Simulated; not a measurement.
Input:

Input:
```yaml
crystal:
  periodic: [false, false, false]
  atoms:
    - {symbol: B, position_ang: [-0.00000000, -0.00000000, -0.58802645]}
    - {symbol: N, position_ang: [0.00000000, 0.00000000, 0.67320420]}
    - {symbol: H, position_ang: [-0.00000000, -0.00000000, -1.77229712]}
basis:
  gaussian:
    orbitals: def2-TZVPD
hamiltonian:
  xc: {name: BHLYP}
total_charge: -1
output: {forces: true}
```

**Question.** Which total energy does the run end on?

**Answer.** -80.17244 Eh (BHLYP/def2-TZVPD). The basis has 83 functions.

It need not be the lowest isomer of its formula. Whether it binds its extra electron was not tested at this geometry.
